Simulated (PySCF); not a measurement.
Electron correlation in Sn (tin, neutral)

[Kr] 4d10 5s1 5p3, high-spin 5S determinant (an excited configuration). Computed with PySCF 2.14 in aug-cc-pVTZ-PP with one added diffuse shell each of d, f type with ECP28MDF (6s5p5d3f, 67 functions), with a scalar-relativistic core potential. Frozen: 4s2 4p6 4d10; 4 electrons correlated.

```json
{"level": "CCSD", "correlation energy (mhartree)": "-21.39"}
{"level": "(T)", "correlation energy (mhartree)": "-0.33"}
{"level": "CCSD(T)", "correlation energy (mhartree)": "-21.72"}
```

Diagnostics: T1 = 0.0028, D1 = 0.0056, largest double amplitude 0.031.

Question: Is a single reference adequate?

Answer: Yes, within this model without spin-orbit coupling: T1 lies below 0.03 and no double amplitude reaches 0.07.
